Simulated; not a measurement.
A nudged elastic band was laid between two geometries of CH₆OSiTe (10 atoms, charge 0, multiplicity 1).

Theory: UKS revPBE-D4/def2-SVP.

| Property | Result |
| --- | --- |
| movable images | 5 |
| climbing image | yes |
| spring | 5.0 eV/Å² |
| optimiser | quadratic models (default) |
| start path | through a guess of the saddle point |
| force threshold | 0.03 eV/Å |
| iteration limit | 60 |
| end points | relaxed |

Image 0:

```xyz
10
Properties=species:S:1:pos:R:3
C -1.242 0.510 -1.274
Te -1.724 0.005 0.810
Si 0.663 -0.625 1.232
O 1.649 0.645 0.695
H -1.164 -0.412 -1.878
H -0.289 1.069 -1.265
H -2.058 1.152 -1.652
H 1.070 -1.875 0.486
H 0.789 -0.864 2.712
H 2.389 0.344 0.138
```

Image 6:

```xyz
10
Properties=species:S:1:pos:R:3
C -1.382 0.552 -1.354
Te -1.116 0.605 0.830
Si 0.331 -1.511 0.968
O 2.123 -0.252 1.015
H -0.943 -0.393 -1.727
H -0.878 1.423 -1.811
H -2.465 0.581 -1.575
H 1.615 0.602 1.050
H 0.319 -1.386 2.506
H 2.480 -0.271 0.102
```

**Question.** Which bonds break or form, and what moves?

**Answer.** Bonds broken: Si3–H8. Bonds formed: O4–H8.

**Question.** What energy profile does the band end with?

**Answer.** It converged. The highest image is number 3 of 0 to 6, 2.64 eV above the first end and 1.12 eV above the last; the last end lies 1.53 eV above the first. Neighbouring images differ by up to 2.4 eV, so the band resolves the path poorly. A vibrational analysis at the climbing image gives one clearly imaginary mode, 1307i cm⁻¹: a first-order saddle point. The orbitals stay closed-shell, which can raise the energy where a bond breaks towards radicals; this wasn't checked here.

```json
{"image": "0", "path coordinate (Å)": "0.00", "energy (eV)": "0.00", "Si3–H8 (Å)": "1.51", "O4–H8 (Å)": "2.59"}
{"image": "1", "path coordinate (Å)": "1.02", "energy (eV)": "0.02", "Si3–H8 (Å)": "1.51", "O4–H8 (Å)": "2.62"}
{"image": "2", "path coordinate (Å)": "2.03", "energy (eV)": "0.24", "Si3–H8 (Å)": "1.50", "O4–H8 (Å)": "2.40"}
{"image": "3", "path coordinate (Å)": "3.05", "energy (eV)": "2.64", "Si3–H8 (Å)": "1.64", "O4–H8 (Å)": "1.35"}
{"image": "4", "path coordinate (Å)": "4.56", "energy (eV)": "1.68", "Si3–H8 (Å)": "2.70", "O4–H8 (Å)": "0.98"}
{"image": "5", "path coordinate (Å)": "6.08", "energy (eV)": "1.65", "Si3–H8 (Å)": "2.66", "O4–H8 (Å)": "0.98"}
{"image": "6", "path coordinate (Å)": "7.59", "energy (eV)": "1.53", "Si3–H8 (Å)": "2.47", "O4–H8 (Å)": "0.99"}
```

**Question.** What is the geometry of the highest image?

**Answer.** 
```xyz
10
Properties=species:S:1:pos:R:3:forces:R:3
C -1.567 0.522 -1.340 0.00 0.00 0.00
Te -1.550 0.487 0.858 0.00 0.00 0.00
Si 0.526 -0.897 0.990 0.00 0.00 0.00
O 2.110 0.233 0.635 0.00 0.01 -0.01
H -1.315 -0.489 -1.709 0.00 0.00 0.00
H -0.831 1.265 -1.694 0.00 0.00 0.00
H -2.588 0.804 -1.658 0.00 0.00 0.00
H 1.882 -0.972 0.073 0.00 0.00 0.00
H 0.644 -1.113 2.495 0.00 0.00 0.00
H 2.772 0.109 1.352 0.00 -0.01 0.00
```

Time of the run: 6.3 min on 2 threads of Arm Neoverse V1, on a shared host, peak memory 0.19 GiB.
